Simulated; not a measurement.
Input file for C₄H₇BS:

```yaml
crystal:
  periodic: [false, false, false]
  atoms:
    - {symbol: B, position_ang: [-0.011601, -1.900648, 0.032641]}
    - {symbol: C, position_ang: [-0.094431, -0.214965, 0.439599]}
    - {symbol: C, position_ang: [1.132351, -0.602167, -0.105410]}
    - {symbol: C, position_ang: [1.633789, -1.660509, -0.537984]}
    - {symbol: S, position_ang: [-1.263782, 0.704337, -0.520409]}
    - {symbol: C, position_ang: [-0.799475, 2.380294, -0.055475]}
    - {symbol: H, position_ang: [0.002164, -2.556137, 1.034011]}
    - {symbol: H, position_ang: [-0.725750, -2.118756, -0.902707]}
    - {symbol: H, position_ang: [-0.113992, -0.028229, 1.510349]}
    - {symbol: H, position_ang: [2.434102, -2.231435, -0.958694]}
    - {symbol: H, position_ang: [0.212802, 2.616005, -0.386633]}
    - {symbol: H, position_ang: [-1.501525, 3.048133, -0.556719]}
    - {symbol: H, position_ang: [-0.884250, 2.529376, 1.022231]}
basis:
  gaussian: {orbitals: def2-TZVPP}
correlation: {method: ccsd_t}
output: {orbitals: {seedname: orbitals}}
```

```sh
$ dft run in.yaml --threads 4 --pin off --events-out ev --progress --plain
```

Output of the program, abridged:

```
Functional definition: HF
1726 factors; integrals over basis functions are off by at most 1.1e-3 eV
mean field evaluation 1: about -15716.8674 eV, gradient 3.2e1 eV
mean field evaluation 2: about -15717.2408 eV, gradient 3.2e1 eV
mean field evaluation 4: about -15720.5586 eV, gradient 3.9e0 eV
mean field evaluation 8: about -15720.6169 eV, gradient 3.0e-1 eV
mean field evaluation 16: about -15720.6178 eV, gradient 2.3e-6 eV
mean field -15720.61780633 eV, -577.7220485651 hartree, gradient 2.3e-6 eV, S^2 0.000000; 0 other end points of the search recorded, 0 dependent functions left out
10 core orbitals not correlated: weight in the atoms' cores, before any rotation towards them, 1.000 or more for the frozen orbitals, at most 0.000 for the correlated occupied ones
reference -15720.61780633 eV, -577.7220485651 hartree; 16, 16 occupied and 269, 269 virtual orbitals, 1726 factors
second order -25.79472862 eV of doubles, -0.00000000 eV of singles
cycle   1  -26.10244303 eV  change   -3.1e-1 eV  update   1.2e-1
cycle   2  -26.82646032 eV  change   -7.2e-1 eV  update   3.7e-2
cycle   3  -26.98100195 eV  change   -1.5e-1 eV  update   1.7e-2
cycle   4  -26.97546082 eV  change    5.5e-3 eV  update   4.6e-3
cycle   5  -26.97599386 eV  change   -5.3e-4 eV  update   2.2e-3
cycle   6  -26.97641671 eV  change   -4.2e-4 eV  update   6.4e-4
cycle   7  -26.97617787 eV  change    2.4e-4 eV  update   3.0e-4
cycle   8  -26.97610779 eV  change    7.0e-5 eV  update   1.1e-4
cycle   9  -26.97613020 eV  change   -2.2e-5 eV  update   4.5e-5
cycle  10  -26.97610425 eV  change    2.6e-5 eV  update   1.5e-5
perturbative correction -1.37774696 eV, -0.0506312670 hartree
Total energy: -15748.97165754 eV, -578.7640333781 hartree
```

It took 2.7 min on 4 threads of a server CPU on a shared host, with 3.8 GiB of host memory at the peak.

MP2 recovers 91.0 % of the CCSD(T) correlation energy and the triples give 4.9 %; T1 = 0.0119.
